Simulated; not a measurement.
Results of a calculation; reference values are marked as such.
Exchange energies: the exact (Fock) value of the Kohn-Sham orbitals and density-functional approximations, as 100 (|E| - |E exact|)/|E exact|, negative where the magnitude is too small. Species: Sb [Kr] 4d10 5s2 5p3; Cr+ [Ar] 3d5; Co4+ [Ar] 3d5; Tb4+ [Xe] 4f7; Ag [Kr] 4d10 5s1. Code: a radial shooting solver on a logarithmic mesh with Libxc functionals. Model: non-relativistic Kohn-Sham, LDA (Slater exchange, Perdew-Wang correlation), spin-polarised, spherical densities, point nucleus. Every spin shell is full or empty, so the densities are truly spherical. Functionals are evaluated on that one density, not self-consistently.

functional             Sb       Cr+      Co4+      Tb4+        Ag
exact (hartree)  -163.665  -47.4894  -56.5562  -241.301  -143.783
LDA                 -4.81     -6.51     -6.48     -4.20     -4.91
PBEsol              -2.25     -2.79     -2.91     -1.93     -2.26
RPBE                -0.24     +0.13     -0.11     -0.14     -0.17
PW91                0.00     +0.18     -0.05     +0.11     +0.05
PW86                -0.20     +0.51     +0.19     -0.22     -0.10
OPTX                +1.25     +0.62     +0.56     +1.67     +1.22
WC                  -0.85     -1.04     -1.22     -0.64     -0.82
G96                 +0.35     +0.43     +0.25     +0.51     +0.40
EV93                -0.32     +0.74     +0.42     -0.35     -0.21
MS2                 -0.59     0.00     -0.25     -0.57     -0.52
Tao-Mo              -0.81     -0.21     -0.49     -0.75     -0.74
MVS                 +0.07     +0.05     -0.06     +0.12     +0.10

Run times: 5 timed runs behind this took 0.14 to 0.23 s of wall time each (median 0.21 s), on one thread (processor not recorded).
